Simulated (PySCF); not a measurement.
## Radiative rates from a computed spectrum

Compound: InMe2(malonaldehydate), C5H9InO2.
SMILES: `[CH3][In]1([CH3])[O]C=CC=[O]->1`

Computed with TDDFT PBE0/def2-SVPD, vertical, gas phase, core orbitals frozen in the response, def2 core potentials past Kr (PySCF 2.14.0, density-fitted response routines). Geometry: PBE0-D3(BJ)/def2-SVP, one conformer, isolated molecule. Spin–orbit coupling is left out.

Relations used (vacuum, state to state): A = 0.6670 f ν̃² s⁻¹ (ν̃ in cm⁻¹); τ = 1/A; f = (2/3) ΔE |μ|² in atomic units; ∫σ dE = 109.76 f Mb·eV.

Only emission to the ground state at the vertical energy is counted.

Energies and rates of the computed singlets with f of 0.002 or more:

| state | ν̃ (cm⁻¹) | A (s⁻¹) |
| --- | --- | --- |
| S2 | 36140 | 6.36×10⁷ |
| S4 | 42440 | 1.16×10⁸ |
| S5 | 46950 | 5.48×10⁷ |
| S7 | 52290 | 2.67×10⁸ |
| S8 | 53540 | 1.32×10⁸ |
| S9 | 54040 | 2.39×10⁷ |

**Question.** Which f and |μ| stand behind these rates?

**Answer.** f = A / (0.6670 ν̃²), and |μ| follows from f:

| state | f | \|μ\| (D) | τ | main configurations (H = HOMO, L = LUMO) |
| --- | --- | --- | --- | --- |
| S2 | 0.073 | 2.07 | 16 ns | H→L (91%) |
| S4 | 0.096 | 2.20 | 8.6 ns | H-1→L (91%) |
| S5 | 0.037 | 1.30 | 18 ns | H→L+1 (95%) |
| S7 | 0.146 | 2.44 | 3.7 ns | H→L+3 (75%), H-1→L+1 (18%) |
| S8 | 0.069 | 1.66 | 7.6 ns | H-1→L+1 (75%), H→L+3 (18%) |
| S9 | 0.012 | 0.70 | 42 ns | H-2→L+1 (96%) |

**Question.** What is the integrated cross-section of all computed states together?

**Answer.** Σf = 0.436 over S1 to S10, so 109.76 × Σf ≈ 47.8 Mb·eV.

**Question.** By what factor does the largest A in the list exceed the smallest?

**Answer.** S7 has 11 times the rate of S9.

**Question.** Which computed singlets stay under f = 0.002?

**Answer.** S1 (4.27 eV, f 0.0009), S3 (5.21 eV, f 0.0004), S6 (6.25 eV, f 0.0001) and S10 (6.83 eV, f 0.0000).

Time and hardware: the TDDFT PBE0/def2-SVPD run behind this (17 atoms in its input) needed 76 s on one thread of Arm Neoverse V2, with a peak memory of 1.2 GiB. The host was shared with other jobs, which can slow a run.
